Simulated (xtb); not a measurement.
[W6I14]2- (charge -2, multiplicity 1), GFN2-xTB in xtb 6.7.1. Convergence was not reached.

```
xtb start.xyz --ohess tight --gfn 2 --chrg -2 --uhf 0 --iterations 400

# start.xyz
20

W      1.963800    -0.004400    -0.000200
W      0.005100     1.962600     0.000900
W      0.001500     0.003600     1.965500
W     -1.961800     0.002100     0.001200
W     -0.002800    -1.964600    -0.001300
W     -0.001800     0.000100    -1.964600
I      2.100000     2.096700     2.097400
I      2.101000     2.098500    -2.098200
I      2.093600    -2.101800     2.096000
I      2.095300    -2.100500    -2.096600
I     -2.092800     2.099800     2.096000
I     -2.089900     2.099700    -2.095500
I     -2.102800    -2.091900     2.096900
I     -2.105900    -2.095500    -2.096600
I      4.750200    -0.010400    -0.000100
I      0.008900     4.747700    -0.001000
I     -0.001600     0.001500     4.751600
I     -4.751700     0.006400     0.000800
I     -0.007300    -4.751700    -0.000800
I     -0.000900     0.002100    -4.751300
```

The last lines of the output:

```
      53    198.67    -0.63965 ( 99.60%)    -0.64785 (  0.40%)    -0.63968
      54    232.06    -0.55543 ( 99.78%)    -0.60182 (  0.22%)    -0.55553
   ------------------------------------------------------------------------

   temp. (K)  partition function   enthalpy   heat capacity  entropy
                                   cal/mol     cal/K/mol   cal/K/mol   J/K/mol
 298.15  VIB  0.273E+25            24702.750     95.033    182.222
         ROT  0.113E+08              888.752      2.981     35.247
         INT  0.307E+32            25591.502     98.014    217.469
         TR   0.150E+30             1481.254      4.968     49.712
         TOT                       27072.7558   102.9822   267.1804  1117.8828

       T/K    H(0)-H(T)+PV         H(T)/Eh          T*S/Eh         G(T)/Eh
   ------------------------------------------------------------------------
    298.15    0.431432E-01    0.561054E-01    0.126946E+00   -0.708407E-01
   ------------------------------------------------------------------------

         :::::::::::::::::::::::::::::::::::::::::::::::::::::
         ::                  THERMODYNAMIC                  ::
         :::::::::::::::::::::::::::::::::::::::::::::::::::::
         :: total free energy         -70.313316084325 Eh   ::
         ::.................................................::
         :: total energy              -70.242475417219 Eh   ::
         :: zero point energy           0.012962178663 Eh   ::
         :: G(RRHO) w/o ZPVE           -0.083802845769 Eh   ::
         :: G(RRHO) contrib.           -0.070840667106 Eh   ::
         :::::::::::::::::::::::::::::::::::::::::::::::::::::

optimized geometry written to: xtbopt.xyz

           -------------------------------------------------
          | TOTAL ENERGY              -70.242475417219 Eh   |
          | TOTAL ENTHALPY            -70.186370056026 Eh   |
          | TOTAL FREE ENERGY         -70.313316084325 Eh   |
          | GRADIENT NORM               0.002977296732 Eh/α |
          | HOMO-LUMO GAP               1.360670018600 eV   |
           -------------------------------------------------
########################################################################
[WARNING] Runtime exception occurred
-1- hessian_numhess: Hessian on incompletely optimized geometry!
########################################################################

------------------------------------------------------------------------
```
